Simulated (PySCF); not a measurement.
Cost against size for one kind of job: GIAO PBE0/pcSseg-1 NMR shielding, non-relativistic, gas phase in PySCF 2.14.0, density-fitted response routines; work: shieldings, ring-centre shieldings, charges and field gradients. Hardware: one thread of an Arm Neoverse N1, on a shared host. Other jobs ran on the host; a repeat could differ by tens of per cent or more.

```csv
species (SMILES),atoms,electrons,basis functions,SCF cycles,wall time
C=Cc1ncc(O)o1,13,58,161,14,32 s
C[C@]1(B(Cl)Cl)CCO1,15,78,185,13,48 s
C=C1CCC(=S)CS1,16,76,190,14,54 s
C=C1CC2(CSC2)S1,16,76,190,14,52 s
CB(C)C1=CCC[Se]1,19,86,215,12,?
C#CC1=C(F)C(=O)CC[C@H]1F,17,80,217,16,76 s
CC(C)[C@@H]1CC[P@@H](=O)C1,24,80,235,14,96 s
CC(C)(C)[P@H](=O)C1CC1,24,80,235,14,?
```

Estimate the withheld figures.

`CB(C)C1=CCC[Se]1`: 73 s; `CC(C)(C)[P@H](=O)C1CC1`: 94 s.
